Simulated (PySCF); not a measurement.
F$_{2}$Sn (SMILES [F][Sn][F]), singlet, geometry from GFN2-xTB (such geometries of metal compounds can be far from the true shape) (all electrons, no relativity). Base run: CAMB3LYP/STO-3G in PySCF.

The PySCF input:
```python
from pyscf import gto, scf, dft

mol = gto.M(
    atom='''
Sn    0.014498   -0.007772    0.343403
F     0.740680    1.442002   -0.954720
F    -0.821226   -1.398822   -0.953076
''',
    basis='sto-3g',
    charge=0,
    spin=0,
    verbose=3,
)

mf = dft.RKS(mol)
mf.xc = 'camb3lyp'
mf.kernel()
```

The base run was repeated with changes; each row names its change, and settings that it needs were set with it.

```json
[
 {"change": "base", "ΔE vs base (kcal/mol)": "0.000", "<S^2>": "0.000", "SCF cycles": "9", "dipole (D)": "0.37", "outcome": "converged"},
 {"change": "charge = 1; multiplicity = 4", "ΔE vs base (kcal/mol)": "___", "<S^2>": "___", "SCF cycles": "14", "dipole (D)": "-", "outcome": "converged"},
 {"change": "charge = 0; multiplicity = 3; reference = restricted open-shell", "ΔE vs base (kcal/mol)": "45.84", "<S^2>": "2.000", "SCF cycles": "10", "dipole (D)": "1.45", "outcome": "converged"},
 {"change": "charge = 1; multiplicity = 2; reference = restricted open-shell", "ΔE vs base (kcal/mol)": "142.3", "<S^2>": "0.750", "SCF cycles": "11", "dipole (D)": "-", "outcome": "converged"},
 {"change": "charge = 0; multiplicity = 5", "ΔE vs base (kcal/mol)": "207.7", "<S^2>": "6.006", "SCF cycles": "17", "dipole (D)": "1.48", "outcome": "converged"},
 {"change": "charge = 1; multiplicity = 2", "ΔE vs base (kcal/mol)": "139.8", "<S^2>": "0.780", "SCF cycles": "12", "dipole (D)": "-", "outcome": "converged"},
 {"change": "charge = 1; multiplicity = 4; reference = restricted open-shell", "ΔE vs base (kcal/mol)": "-", "<S^2>": "-", "SCF cycles": "12", "dipole (D)": "-", "outcome": "not converged"},
 {"change": "charge = 2; multiplicity = 1", "ΔE vs base (kcal/mol)": "___", "<S^2>": "0.000", "SCF cycles": "11", "dipole (D)": "-", "outcome": "converged"},
 {"change": "charge = 0; multiplicity = 3", "ΔE vs base (kcal/mol)": "44.52", "<S^2>": "2.016", "SCF cycles": "11", "dipole (D)": "1.33", "outcome": "converged"},
 {"change": "reference = unrestricted", "ΔE vs base (kcal/mol)": "0.000", "<S^2>": "0.000", "SCF cycles": "10", "dipole (D)": "0.37", "outcome": "converged"},
 {"change": "charge = -1; multiplicity = 2", "ΔE vs base (kcal/mol)": "92.4", "<S^2>": "0.751", "SCF cycles": "10", "dipole (D)": "-", "outcome": "converged"}
]
```

**Question.** Fill in the missing entries.

**Answer.** 
- charge = 1; multiplicity = 4, ΔE vs base (kcal/mol): 223.0
- charge = 1; multiplicity = 4, <S^2>: 3.754
- charge = 2; multiplicity = 1, ΔE vs base (kcal/mol): 494.4

Open shells are given as the SCF converged; they aren't shown to be the lowest states, and a large step between rows can be another state.

All states are at the same geometry, so the differences are vertical. Another spin state of an ion may lie lower. Anions depend strongly on diffuse functions, and one that lies above the neutral species isn't bound at this level. A row whose <S^2> is well above S(S+1) is a mixture of spin states.
